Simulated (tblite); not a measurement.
Method: GFN2-xTB as coded in tblite; computed harmonic values from a numerical Hessian at the method's own geometry, unscaled. The method is semi-empirical: single wavenumbers can be off by several per cent or more. Modes of hydrogen on silicon can be 10 to 20 % off. One conformer each. Open shells enter through the occupations alone, without spin polarisation, and single modes of such species can be off by tens of per cent. Thermal functions are those of the rigid rotor and harmonic oscillator, without mixing of conformers.

Question: Order these by their ideal-gas entropy at 200 K and 1 bar, highest first (J/(mol K)).
A. `NC(=[O+])[Si@H]1CC[SiH2]O1` [radical]
B. `CS[SiH2]/C(Cl)=C/[SiH3]`
C. `[Si@@H](/C=C\C)(C=O)C#N`
D. `O[SiH2]c1ccccn1`
E. `C(C)([Si]([SiH3])([SiH3])CCl)=O`

Answer: E (472.5), B (402.2), C (381.2), A (374.3), D (329.5).

```tsv
SMILES	atoms	mass (u)	symmetry number	modes under 300 cm⁻¹	ZPE (kJ/mol)	S translation (J/(mol K))	S rotation	S vibration	S spin	S	Cp
CC(=O)[Si]([SiH3])([SiH3])CCl	19	181.98	1	12	318.2	165.5	124.9	182.2	0.0	472.5	173.2
CS[SiH2]/C(Cl)=C/[SiH3]	16	167.97	1	9	266.1	164.5	123.1	114.7	0.0	402.2	140.0
C/C=C\[Si@@H](C#N)C=O	15	125.03	1	8	271.6	160.8	118.0	102.5	0.0	381.2	124.9
NC(=[O+])[Si@H]1CC[SiH2]O1	17	147.02	1	6	308.6	162.8	117.9	87.9	5.8	374.3	130.4
O[SiH2]c1ccccn1	15	125.03	1	5	277.1	160.8	114.8	53.9	0.0	329.5	100.0
```

Entropies and Cp are for 200 K and 1 bar.

Cost: 5 timed runs behind this (GFN2-xTB harmonic vibrations; inputs of 15 to 19 atoms) needed 0.66 to 1.7 s of wall time each (median 0.81 s), on one thread of various Arm Neoverse and Intel Xeon processors. The hosts were shared, so the times are rough.
